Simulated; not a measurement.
A run for the program: U-CCSD(T)/cc-pV(T+d)Z on AlH5O2 (SMILES O.[OH][AlH2]), a point of a bond scan (R = 2.376 Å). Files ending in .json are basis or fitting sets from the Basis Set Exchange.

Input:
```yaml
crystal:
  periodic: [false, false, false]
  atoms:
    - {symbol: Al, position_ang: [0.63692755, -0.33807425, -0.21650134]}
    - {symbol: H, position_ang: [1.45390007, -2.25229562, 0.92933867]}
    - {symbol: H, position_ang: [1.63708861, 0.67314437, -0.92459902]}
    - {symbol: O, position_ang: [-0.97879255, -0.43238693, -0.86834801]}
    - {symbol: H, position_ang: [-1.40640006, -1.25386387, -1.10928588]}
    - {symbol: O, position_ang: [-0.12701361, 0.91550239, 1.16270811]}
    - {symbol: H, position_ang: [-1.04335860, 0.90073738, 0.82909523]}
    - {symbol: H, position_ang: [0.19748522, 1.82424557, 1.11703438]}
basis:
  gaussian:
    orbitals: cc-pV_T+d_Z.json
correlation: {method: ccsd_t, electrons: outside_noble_gas}
scf: {omitted_lower_state_checks: [cluster_reference]}
magnetization: {spin_polarized: true, initial_magnetization: 0}
```

Task: Predict the final total energy.

Result: -395.2794 hartree (reference determinant -394.6324, T1 diagnostic 0.013).

Task: How many basis functions does it have, and what does it roughly cost on one machine?

Result: 169 functions; around 6 core-minutes (rough).
